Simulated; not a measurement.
Ideal-gas functions of ClH$_{4}$N$_{2}$Y, SMILES `[NH2][Y]([NH2])[Cl]` at 400 K and 1 bar, from a frequency run at PBE0-D4/def2-TZVP.

Molar mass 156.41 g/mol, point group C2v (symmetry number 2), electronic degeneracy 1, moments of inertia 113.539, 249.918, 363.456 u Å². Harmonic wavenumbers (cm⁻¹, unscaled): 55, 90, 119, 295, 312, 329, 385, 459, 526, 536, 574, 581, 1550, 1554, 3530, 3531, 3615, 3615.

Use S(trans) = R[1.5 ln M + 2.5 ln T − 1.1517]; rotational temperatures θ = 24.2544 K / I; S(rot) = R[ln(√π/σ · √(T³/θAθBθC)) + 1.5]; for each mode x = 1.438777 ν̃/T, S = R[x/(eˣ − 1) − ln(1 − e⁻ˣ)] and H = RT x/(eˣ − 1); 1 cm⁻¹ = 0.0119627 kJ/mol; R = 8.31446 J/(mol·K).

By hand: the entropy, in J/(mol·K).

Translation 178.0. Rotation: θ = 0.2136, 0.097, 0.0667 K, giving 113.6. Vibration, mode by mode: 21.80, 17.73, 15.43, 8.20, 7.78, 7.38, 6.24, 5.03, 4.15, 4.04, 3.62, 3.55, 0.21, 0.21, 0.00, 0.00, 0.00, 0.00, in all 105.4. Electronic 0.0. Sum 397.0 J/(mol·K).

By hand: H − E and G − E in kJ/mol, counted from the electronic energy.

Zero-point energy ½ × 21656 × 0.0119627 = 129.5; thermal vibration 21.1; translation, rotation and pV give 4 RT = 13.3. H − E = 163.9 kJ/mol, and G − E = 163.9 − 400 × 397.0/1000 = 5.1 kJ/mol.

Vibration gives 27 % of the entropy, 55.0 J/(mol·K) of it from the modes under 150 cm⁻¹: soft modes count most, and the harmonic formula is weakest for them. The sum counts one conformer and one mirror image; others add a mixing term.

Wall times of runs on this molecule (8 atoms): PBE0-D4/def2-TZVP relaxation, 18 s; PBE0-D4/def2-TZVP vibrational analysis, 74 s. They ran on 4 threads of Arm Neoverse V1. The hosts were shared, and the program was a development build.
